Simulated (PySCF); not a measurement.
Z-matrix (Å, degrees):
```
Si
H 1 1.5055
H 1 1.5082 2 101.94
H 1 1.5090 2 102.63 3 104.41
Al 1 2.5161 2 113.43 3 -121.95
H 5 1.6362 1 104.42 2 -146.21
C 5 1.9877 6 94.66 1 -87.12
O 7 1.1590 5 165.87 6 -142.39
```
Charge -1, spin multiplicity 1.

**Question.** What total energy and HOMO does B3LYP-D3(BJ)/def2-TZVPD in PySCF 2.14.0 give?

**Answer.** 
```json
{
  "total_energy": "-647.7857 Ha",
  "HOMO": "-0.17 eV"
}
```
